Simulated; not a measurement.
Results of a calculation; reference values are marked as such.
Ionisation of the polonium ion Po20+, [Kr] 4d10 4f14 5s2 5p2, to Po21+, [Kr] 4d10 4f14 5s2 5p1, under several functionals. Dirac Kohn-Sham, spin-unpolarised, spherical densities, point nucleus; open shells are shared between the two j in proportion to 2j + 1; a radial shooting solver on a logarithmic mesh with Libxc functionals.

| functional | E(Po20+) (hartree) | Exc (hartree) | IE (eV) | -e(HOMO) (eV) | <r> HOMO (bohr) | IE error (eV) |
|---|---|---|---|---|---|---|
| HCTH/407 | -22109.5837 | -401.4281 | 526.37 | 500.17 | 0.8251 | -33.6 |
| RPBE | -22098.7904 | -390.3103 | 524.66 | 498.50 | 0.8285 | -35.3 |
| PBEsol | -22092.2115 | -383.6676 | 525.14 | 498.91 | 0.8277 | -34.9 |
| LDA (Slater exchange, Perdew-Zunger correlation) | -22086.0197 | -377.4172 | 526.01 | 499.69 | 0.8276 | -34.0 |
| exchange-only LDA | -22078.5209 | -369.8742 | 523.85 | 497.55 | 0.8284 | -36.1 |
| XLYP | -22100.4447 | -391.9671 | 525.27 | 499.01 | 0.8293 | -34.7 |

NIST Atomic Spectra Database: 560 eV (theoretical). Closest: HCTH/407. The Delta-SCF values span 2.52 eV, the total energies 31.06 hartree. The highest occupied level is 5p3/2. Spin polarisation and multiplet splitting are left out, so open shells lie too high by an amount that depends on their filling. Sharing an open shell by 2j + 1 raises it above the true ground level by a part of the spin-orbit splitting, which enters the differences from NIST.

Beside tabulated values, note that spin-unpolarised runs miss the spin-polarisation part of the exchange energy of open shells.

Cost: 12 timed runs behind this took 0.14 to 0.15 s of wall time each (median 0.14 s), on one thread (processor not recorded).
